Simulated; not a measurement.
`[Li][O]C` + `O=C/C=C\O` → `[Li-]1[O]C=CC=[O+]1` + CH₃OH at 400 K and 1 bar (ligand exchange at a Li–O bond).

Calculated with an electronic-structure code (gas phase, PBE0-D4/def2-TZVP geometries, no zero-point term in ΔE). CCSD(T)/CBS adds triple-zeta CCSD(T) − MP2 to the extrapolated MP2 energy (def2 sets, frozen cores). This one scheme is used for every species. For Li outer-core shells are correlated without core-valence functions, which leaves a few kJ/mol of doubt a bond. Each species was taken in one conformer, which may not be the lowest.

| species | CCSD(T)/CBS energy (Eh) | H − E (kJ/mol) | S (J/(mol·K)) |
| --- | --- | --- | --- |
| `[Li][O]C` | -122.55324 | 127.6 | 269.3 |
| `O=C/C=C\O` | -266.88308 | 200.8 | 313.0 |
| `[Li-]1[O]C=CC=[O+]1` | -273.87736 | 179.9 | 328.9 |
| CH₃OH | -115.61712 | 151.2 | 252.6 |

H − E and S are ideal-gas, rigid-rotor, harmonic terms from PBE0-D4/def2-TZVP, for one conformer and one mirror image of each species. 1 Eh = 2625.50 kJ/mol, R = 8.31446 J/(mol·K).

Question: By hand: ΔE, ΔH, ΔS and ΔG.

Answer: ΔE = (-273.87736) + (-115.61712) − (-122.55324) − (-266.88308) = -0.05816 Eh = -152.7 kJ/mol. Δ(H − E) = 179.9 + 151.2 − 127.6 − 200.8 = 2.7, so ΔH = -150.0 kJ/mol. ΔS = 328.9 + 252.6 − 269.3 − 313.0 = -0.8 J/(mol·K). ΔG = -150.0 − 400 × (-0.8)/1000 = -149.7 kJ/mol.

Question: By hand: the equilibrium constant, and the temperature at which ΔG would vanish if ΔH and ΔS stayed fixed.

Answer: log₁₀ K = −ΔG/(RT ln 10) = 19.5. ΔG = 0 at ΔH/ΔS = 187500 K, far beyond where these terms or the molecules hold.

The number of gas molecules stays the same, so ΔS is small and ΔH decides. A doubt of 5 kJ/mol in ΔE shifts log₁₀ K by 0.7 here. Other conformers and mirror images would add mixing entropy, several J/(mol·K) or more a flexible species. These are equilibria of isolated gas molecules and say nothing of rates. Largest T1 diagnostic: 0.018 (customary marks: 0.02 for closed shells, 0.045 for open ones).

Wall times of runs on species here (6 to 9 atoms): PBE0-D4/def2-TZVP relaxation (4 runs), 6 to 27 s each; PBE0-D4/def2-TZVP vibrational analysis (4 runs), 25 s to 3.9 min each. They ran on 2 threads (processor not recorded). The program was a development build.
